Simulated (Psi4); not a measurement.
Input for Psi4:
```
memory 2 GB

molecule {
-1 1
C     0.31713830    0.54782505   -0.19540831
C    -0.03599745   -0.70869134    0.06198081
O     0.81236598    1.62949696    0.08359265
O    -1.13968581   -1.34581562    0.02327185
H     0.93171368   -1.30425298   -0.05435090
}

set {
  basis 6-31g*
  scf_type pk
  puream true
  d_convergence 1e-8
  dft_radial_points 99
  dft_spherical_points 590
}

energy('bhhlyp')
print_variables()
```

**Question.** What nuclear repulsion energy does BHHLYP/6-31G* (Psi4 1.11) give?

**Answer.** 93.2290 Eh

**Question.** What is the computed total energy (BHHLYP/6-31G*)?

**Answer.** -227.0569 Eh

**Question.** Give the number of basis functions at the level BHHLYP/6-31G*.

**Answer.** 58

A gas-phase anion may not be bound at this level; its values then depend on the basis.
